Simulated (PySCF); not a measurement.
C6H8N2OSi.
Atom-mapped SMILES: `[CH:1]#[C:2][Si@H:3]([O:4][CH3:5])[n:6]1[cH:7][cH:8][n:9][cH:10]1`

Definitions: NICS(0) = −σiso at the ring centroid; NICS(1) = −σiso and NICS(1)zz = −σzz at ±1 Å along the ring normal z. Level: GIAO PBE0/pcSseg-1 (PySCF, non-relativistic, gas phase) on the PBE0-D3(BJ)/def2-SVP geometry, one conformer.

Ring bond lengths (Å), with Mayer bond orders in brackets: N6–C7 1.384 (1.09), C7–C8 1.370 (1.58), C8–N9 1.371 (1.31), N9–C10 1.303 (1.66), C10–N6 1.377 (1.13).

**Question.** Give the NICS values of each ring in ppm.

**Answer.** 
```tsv
ring	type	NICS(0)	NICS(1), two faces	NICS(1)zz, two faces	rms pucker (Å)	centre to ring atoms, mean (Å)
N6–C7–C8–N9–C10	5-membered ring with 2 N; formal bonds all aromatic	-12.7	-11.3 / -11.4	-30.1 / -30.6	0.00	1.16
```

**Question.** What can be read from them?

**Answer.** 
- N6–C7–C8–N9–C10: mean NICS(1)zz -30.4 ppm, shielded. For a flat ring without four-coordinate atoms the NICS criterion counts such a value as aromatic.

**Question.** What does the geometric index give? HOMA = 1 − mean of α(R − Ropt)² over the ring bonds, with Krygowski's 1993 parameters (CC: Ropt 1.388 Å, α 257.7 Å⁻²; CN: Ropt 1.334 Å, α 93.52 Å⁻²).

**Answer.** 
- N6–C7–C8–N9–C10: HOMA 0.86; the largest term is that of N6–C7, α(R − Ropt)² = 0.23. The geometric and the magnetic index point the same way.

**Question.** What is the mean of the two in-plane components of NICS at the first NICS(1) probe listed for ring N6–C7–C8–N9–C10, 1 Å off the ring?

**Answer.** The isotropic value is a third of the trace: (3 × -11.3 − (-30.1))/2 = -1.9 ppm.

**Question.** What are the shieldings of the ring atoms and their hydrogens in the same run (means over atoms taken as equivalent)?

**Answer.** 
```json
{"atoms": "N6", "environment": "pyrrole-type nitrogen", "σ isotropic (ppm)": "64.8", "principal values of the symmetric part, first atom (ppm)": "-13.7, 22.0, 186.2"}
{"atoms": "C7", "environment": "aromatic CH next to a ring nitrogen", "σ isotropic (ppm)": "60.6", "principal values of the symmetric part, first atom (ppm)": "-27.6, 66.7, 142.7"}
{"atoms": "C8", "environment": "aromatic CH next to a ring nitrogen", "σ isotropic (ppm)": "46.2", "principal values of the symmetric part, first atom (ppm)": "-35.3, 49.8, 124.1"}
{"atoms": "N9", "environment": "pyridine-type nitrogen", "σ isotropic (ppm)": "-44.6", "principal values of the symmetric part, first atom (ppm)": "-268.7, -111.0, 245.9"}
{"atoms": "C10", "environment": "aromatic CH next to a ring nitrogen", "σ isotropic (ppm)": "41.5", "principal values of the symmetric part, first atom (ppm)": "-37.2, 55.7, 105.9"}
{"atoms": "H on C7", "environment": "aromatic hydrogen", "σ isotropic (ppm)": "24.11", "principal values of the symmetric part, first atom (ppm)": "20.9, 23.7, 27.7"}
{"atoms": "H on C8", "environment": "aromatic hydrogen", "σ isotropic (ppm)": "23.94", "principal values of the symmetric part, first atom (ppm)": "21.0, 23.9, 26.9"}
{"atoms": "H on C10", "environment": "aromatic hydrogen", "σ isotropic (ppm)": "23.91", "principal values of the symmetric part, first atom (ppm)": "19.7, 24.3, 27.7"}
```

**Question.** How do the values depend on the level or the medium?

**Answer.** 
```
                                 level  NICS(0), N6–C7–C8–N9–C10  mean NICS(1)zz, N6–C7–C8–N9–C10
                    PBE0/pcSseg-1, gas                     -12.7                            -30.4
                mPW1PW91/pcSseg-1, gas                     -12.7                            -30.2
        PBE0/pcSseg-1, IEF-PCM acetone                     -12.5                            -30.4
PBE0/pcSseg-1, IEF-PCM tetrahydrofuran                     -12.5                            -30.4
```

The geometry is the same throughout; the continuum's cavity takes Bondi-type radii × 1.2.

Conformer computed: `[CH:1]#[C:2][Si@H:3]([O:4][CH3:5])[n:6]1[cH:7][cH:8][n:9][cH:10]1`: C2–Si3–O4–C5 35°, C2–Si3–N6–C7 50°.

Wall-clock times with 18 atoms in the input: mPW1PW91/pcSseg-1 NMR shielding, 66 s; PBE0/pcSseg-1 NMR shielding (3 runs), 70 to 82 s each. They ran on one thread of Intel Xeon at 2.7 GHz. Each time covers all that its run computed. The hosts were shared, so the times are rough.
